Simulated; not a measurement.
CH₈AlGeN, SMILES `[CH3][AlH][GeH2][NH2]`, relaxed with RKS PBE-D4/def2-SVP from a rough embedded geometry. The force threshold is 0.03 eV/Å; the program also tests the step.

The species carries charge 0 and has multiplicity 1.

Start:

```xyz
12

C     1.105   -1.103   -1.468
Al    1.254    0.111    0.039
Ge   -0.682    0.417    1.444
N    -2.168    1.021    0.506
H     0.330   -0.805   -2.205
H     0.924   -2.176   -1.137
H     2.105   -1.152   -2.018
H     2.578    0.887    0.361
H    -0.333    1.447    2.621
H    -1.067   -0.931    2.138
H    -2.247    0.360   -0.308
H    -1.798    1.925    0.026
```

```json
{"step": "1", "energy (eV)": "-65745.3718", "largest force (eV/Å)": "1.637", "largest move (Å)": "0.000"}
{"step": "2", "energy (eV)": "-65745.6045", "largest force (eV/Å)": "1.012", "largest move (Å)": "0.194"}
{"step": "3", "energy (eV)": "-65745.6419", "largest force (eV/Å)": "0.385", "largest move (Å)": "0.045"}
{"step": "4", "energy (eV)": "-65745.6475", "largest force (eV/Å)": "0.112", "largest move (Å)": "0.027"}
{"step": "5 (rejected)", "energy (eV)": "-65745.6457", "largest force (eV/Å)": "0.138", "largest move (Å)": "0.059"}
{"step": "6", "energy (eV)": "-65745.6500", "largest force (eV/Å)": "0.025", "largest move (Å)": "0.028"}
{"step": "7", "energy (eV)": "-65745.6510", "largest force (eV/Å)": "0.028", "largest move (Å)": "0.050"}
{"step": "8", "energy (eV)": "-65745.6515", "largest force (eV/Å)": "0.032", "largest move (Å)": "0.047"}
{"step": "9", "energy (eV)": "-65745.6518", "largest force (eV/Å)": "0.022", "largest move (Å)": "0.035"}
```

End:

```xyz
12

C     1.159   -1.121   -1.494
Al    1.372    0.050    0.080
Ge   -0.643    0.400    1.516
N    -2.101    0.983    0.454
H     0.279   -0.818   -2.104
H     0.964   -2.170   -1.180
H     2.047   -1.126   -2.159
H     2.751    0.848    0.314
H    -0.509    1.505    2.607
H    -1.158   -0.887    2.236
H    -2.217    0.396   -0.383
H    -1.945    1.941    0.114
```

Run time 14 s (4 threads of an Arm Neoverse V2 on a shared host); peak host memory 0.17 GiB.
